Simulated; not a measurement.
Values are calculated unless marked as measured or tabulated.
Fractional charge and spin in the 7s shell of nobelium: the spin-up occupation runs from 0 to 1 and the spin-down occupation from 0 to 1; the fullest corner is No, [Rn] 5f14 7s(up 1, down 1). Level of theory: scalar-relativistic Kohn-Sham, LDA (Slater exchange, Perdew-Wang correlation), spin-polarised, spherical densities, finite nucleus; Fermi nuclear charge, rms radius of each element as measured or else 0.836 A^(1/3) + 0.57 fm (a radial shooting solver on a logarithmic mesh with Libxc functionals). Energy (eV) above the fullest corner. The planes named below are the two flat planes that join the four corners, with an edge along up + down = one added electron.

down \ up,0,0.25,0.5,0.75,1
0,20.304,16.418,12.892,9.737,6.956
0.25,16.418,12.949,9.839,7.095,4.716
0.5,12.892,9.839,7.141,4.799,2.812
0.75,9.737,7.095,4.799,2.850,1.242
1,6.956,4.716,2.812,1.242,0.000

Corners above the fullest one (they belong to No+ and the next ion): (up 1, down 0) 6.956 eV, (up 0, down 1) 6.956 eV, (up 0, down 0) 20.304 eV. With half an added electron in each spin the energy lies 0.185 eV from the planes (fractional-spin error, the static-correlation error of a stretched bond), and with half an added electron in spin up alone -0.739 eV (fractional-charge error). For a frontier s shell over closed shells the exact functional lies on the planes.

Time and hardware: 15 timed runs behind this took 0.6 to 6.5 s of wall time each (median 0.62 s), on one thread (processor not recorded).
